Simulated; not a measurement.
Neutral moscovium, configuration [Rn] 5f14 6d10 7s1 7p3 7d1 (a chosen configuration; the ground configuration is not known). Method: scalar-relativistic Kohn-Sham, BLYP, spin-unpolarised, spherical densities, point nucleus; computed with a radial shooting solver on a logarithmic mesh with Libxc functionals.

Normalised radial functions P(r) = r R(r), r in bohr:

r,6s
0.001053,0.1815
0.001497,0.2018
0.002129,0.2151
0.003051,0.2140
0.004339,0.1881
0.006169,0.1258
0.008772,0.0196
0.01247,-0.1224
0.01774,-0.2568
0.02522,-0.2940
0.03586,-0.1340
0.05099,0.2016
0.0725,0.4161
0.1031,0.1127
0.1478,-0.4899
0.2101,-0.3257
0.2987,0.6019
0.4248,0.5286
0.604,-0.7948
0.8588,-1.3253
1.221,-0.7027
1.736,-0.1560
2.469,-0.0132
3.511,-0.0003
5.032,0.0000
7.155,0.0000
10.17,0.0000
14.47,0.0000
20.57,0.0000
29.25,0.0000

6s: eigenvalue -185.38 eV, 5 radial nodes at r = 0.00925, 0.0418, 0.110, 0.239, 0.495 bohr, <r> = 0.856 bohr, 90 % of the charge inside 1.20 bohr.

Run time: the run behind this took 0.31 s (wall time) on one thread (processor not recorded).
